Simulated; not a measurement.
Minus the highest occupied eigenvalue as an estimate of the ionisation energy, Bk40+ to Bk59+. The LB94 potential has the -1/r tail that LDA and GGA lack but no energy functional. Calculated with a radial shooting solver on a logarithmic mesh with Libxc functionals: non-relativistic Kohn-Sham, LB94 model potential, spin-polarised, spherical densities, point nucleus; open shells are filled with parallel spins first (spin-orbit coupling, left out, can overturn this in heavy ions); relativity is left out, which matters for an element this heavy.

species   configuration     HOMO  -e(HOMO) (eV)  <r> (bohr)  IE, NIST (eV)    kind
Bk40+    [Kr] 4d10 4f11  4f down         1902.3       0.296           1800  theory
Bk41+    [Kr] 4d10 4f10  4f down         1975.7       0.294           1890  theory
Bk42+     [Kr] 4d10 4f9  4f down         2050.0       0.291           1970  theory
Bk43+     [Kr] 4d10 4f8  4f down         2125.2       0.289           2050  theory
Bk44+     [Kr] 4d10 4f7    4f up         2215.4       0.286           2140  theory
Bk45+     [Kr] 4d10 4f6    4f up         2293.2       0.283           2240  theory
Bk46+     [Kr] 4d10 4f5    4f up         2372.0       0.281           2320  theory
Bk47+     [Kr] 4d10 4f4    4f up         2451.7       0.279           2410  theory
Bk48+     [Kr] 4d10 4f3    4f up         2532.3       0.276           2490  theory
Bk49+     [Kr] 4d10 4f2    4f up         2613.8       0.274           2580  theory
Bk50+     [Kr] 4d10 4f1    4f up         2696.2       0.272           2670  theory
Bk51+         [Kr] 4d10       4d         3086.3       0.299           3080  theory
Bk52+          [Kr] 4d9  4d down         3162.2       0.298           3154  theory
Bk53+          [Kr] 4d8  4d down         3238.7       0.296           3232  theory
Bk54+          [Kr] 4d7  4d down         3315.6       0.294           3315  theory
Bk55+          [Kr] 4d6  4d down         3393.1       0.293           3393  theory
Bk56+          [Kr] 4d5    4d up         3482.9       0.292           3469  theory
Bk57+          [Kr] 4d4    4d up         3561.9       0.290           3630  theory
Bk58+          [Kr] 4d3    4d up         3641.3       0.289           3709  theory
Bk59+          [Kr] 4d2    4d up         3721.3       0.287           3797  theory

Reference values: NIST Atomic Spectra Database (exp. = measured, semi-emp. = semi-empirical, theory = theoretical value adopted there). Relativity is left out here, which matters for elements this heavy. Open shells are spherical and high-spin; term and fine-structure splittings are not resolved.

Run times: 20 timed runs behind this took 0.18 to 0.22 s of wall time each (median 0.2 s), on one thread (processor not recorded).
